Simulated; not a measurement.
Compare A (`N[Si]1(F)[CH2][GeH2]1`) with its isomer B (`F[SiH]1C[N]1[GeH3]`).

Isolated molecules relaxed with PBE0-D4/def2-TZVP; ΔE leaves out vibrations. CBS: MP2 limit from def2 TZ/QZ plus the TZ coupled-cluster correction, frozen cores. Functionals use def2-TZVPP. B3LYP here is the variant with VWN-RPA as its local correlation; programs differ in this. For Ge outer-core shells are correlated without core-valence functions, which leaves a few kJ/mol of doubt a bond. Scalar relativity is left out up to krypton. One conformer a species, not always the lowest.

A:

Z-matrix (Å, degrees):
```
Si
F 1 1.600
C 1 1.837 2 114.8
N 1 1.692 2 114.7 3 139.5
Ge 1 2.279 2 119.0 3 -66.8
H 3 1.088 1 118.5 2 -4.3
H 3 1.087 1 120.2 2 140.1
H 4 1.008 1 121.2 2 -81.1
H 4 1.006 1 121.8 2 72.4
H 5 1.531 1 124.1 2 11.9
H 5 1.531 1 123.1 2 -162.4
```

B:

Z-matrix (Å, degrees):
```
Si
C 1 1.817
N 1 1.665 2 51.2
F 1 1.591 2 121.8 3 -105.4
H 1 1.472 2 126.6 3 104.3
H 2 1.091 1 120.3 3 102.9
H 2 1.091 1 122.8 3 -102.3
Ge 3 1.823 1 160.6 2 174.5
H 8 1.535 3 107.2 1 2.9
H 8 1.540 3 109.7 1 123.3
H 8 1.541 3 109.0 1 -117.4
```

Problem. Which is lower in electronic energy at CCSD(T)/CBS, and by how much? (Best estimate.)

Solution. Computed: A, by 85.7 kJ/mol.

Problem. Give E(B) − E(A) in kJ/mol with B2PLYP, MP2/def2-TZVPP, PBE0-D4, HF/def2-TZVPP, B3LYP, r2SCAN-D4, CCSD/def2-TZVPP. (Estimate.)

Solution. Computed: B2PLYP 77.0, MP2/def2-TZVPP 76.8, PBE0-D4 90.7, HF/def2-TZVPP 52.7, B3LYP 79.0, r2SCAN-D4 89.6, CCSD/def2-TZVPP 74.2. None reverses the order clearly.

Largest T1 diagnostic: 0.012.

In def2-TZVPP, CCSD(T) changes the Hartree–Fock value by +24.2 kJ/mol (the triples alone add +2.8 kJ/mol) and MP2 changes it by +24.1 kJ/mol.

Wall-clock times of runs on species here (11 atoms): PBE0-D4/def2-TZVPP single point (2 runs), 2.8 to 4.6 s each; r2SCAN-D4/def2-TZVPP single point (2 runs), 3.4 to 6.5 s each; PBE0-D4/def2-TZVP relaxation (2 runs), 26 to 54 s each; PBE0-D4/def2-TZVP vibrational analysis, 3.7 min; CCSD(T)/def2-TZVPP single point (2 runs), 3 to 6 min each. They ran on 4 threads of AMD EPYC 9R14 or Arm Neoverse V1. The hosts were shared, so the times are rough. The program was a development build.
